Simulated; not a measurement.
Ga3+, 28 electrons, occupied as [Ar] 3d8 4p2 (not the ground configuration). Calculated with a radial shooting solver on a logarithmic mesh with Libxc functionals: scalar-relativistic Kohn-Sham, PBE, spin-polarised, spherical densities, finite nucleus; open shells are filled with parallel spins first; Fermi nuclear charge, rms radius 3.9973 fm.

Unscreened Slater integrals over Kohn-Sham orbitals (eV). They are taken over the spin-up orbitals. Empty in this configuration: 4s.

F0(4p,4p): 11.936
F2(4p,4p): 6.3901
F0(4p,3d): 15.274
F2(4p,3d): 3.5267
G1(4p,3d): 1.2917
G3(4p,3d): 1.1744
F0(4p,3p): 15.394
F2(4p,3p): 3.2537
G0(4p,3p): 0.84032
G2(4p,3p): 0.97823
F0(4p,3s): 15.432
G1(4p,3s): 0.94435
F0(4p,4s): 12.651
G1(4p,4s): 8.5556
F0(3d,3d): 34.869
F2(3d,3d): 16.530
F4(3d,3d): 10.365
F0(3d,3p): 35.811
F2(3d,3p): 17.154
G1(3d,3p): 20.939
G3(3d,3p): 12.891
F0(3d,3s): 36.315
G2(3d,3s): 15.989
F0(3d,4s): 17.058
G2(3d,4s): 1.7125
F0(3p,3p): 37.114
F2(3p,3p): 18.604
F0(3p,3s): 37.623
G1(3p,3s): 24.909
F0(3p,4s): 17.216
G1(3p,4s): 1.2416
F0(3s,3s): 38.186
F0(3s,4s): 17.269
G0(3s,4s): 0.91054
F0(4s,4s): 13.553

Derived for the open shells (J is the average intra-shell exchange parameter used in DFT+U). 3d: Racah B = F2/49 - 5 F4/441 = 0.2198 eV, C = 35 F4/441 = 0.8226 eV, C/B = 3.74, F4/F2 = 0.627, J = (F2 + F4)/14 = 1.921 eV. 4p: J = F2/5 = 1.278 eV; in LS coupling 1D lies 6 F2/25 = 1.534 eV above 3P.

The calculation behind this needed 0.17 s of wall time on one thread (processor not recorded).
